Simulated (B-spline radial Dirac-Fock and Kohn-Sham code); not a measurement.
**Magnetic form factor of the 4d shell of Ds⁷⁰⁺**

System: Ds⁷⁰⁺, configuration 1s2 2s2 2p6 3s2 3p6 3d10 4s2 4p6 4d4 (predicted ground configuration).

The computed values come from a B-spline atomic structure program: Dirac-Fock densities. ⟨j_K⟩ is the integral of the 4d radial density with the spherical Bessel function j_K(4πsr), s = sin θ/λ.

```
s (Å⁻¹)    ⟨j0⟩    ⟨j2⟩    ⟨j4⟩
      0  1.0000  0.0000  0.0000
   0.07  0.9976  0.0010  0.0000
   0.08  0.9969  0.0012  0.0000
    0.1  0.9951  0.0019  0.0000
   0.12  0.9930  0.0028  0.0000
   0.14  0.9905  0.0038  0.0000
   0.16  0.9876  0.0049  0.0000
   0.19  0.9826  0.0069  0.0000
   0.22  0.9767  0.0093  0.0000
   0.26  0.9676  0.0129  0.0001
    0.3  0.9571  0.0170  0.0001
   0.36  0.9387  0.0242  0.0002
   0.42  0.9174  0.0325  0.0004
   0.49  0.8890  0.0434  0.0007
   0.57  0.8525  0.0573  0.0013
   0.68  0.7960  0.0782  0.0025
   0.79  0.7337  0.1004  0.0044
   0.93  0.6487  0.1294  0.0079
   1.09  0.5479  0.1611  0.0138
   1.28  0.4295  0.1938  0.0235
   1.51  0.2979  0.2220  0.0390
```

Radial moments of the shell: ⟨r²⟩ = 0.06598, ⟨r⁴⟩ = 0.006348, ⟨r⁶⟩ = 0.0007938 in powers of bohr.
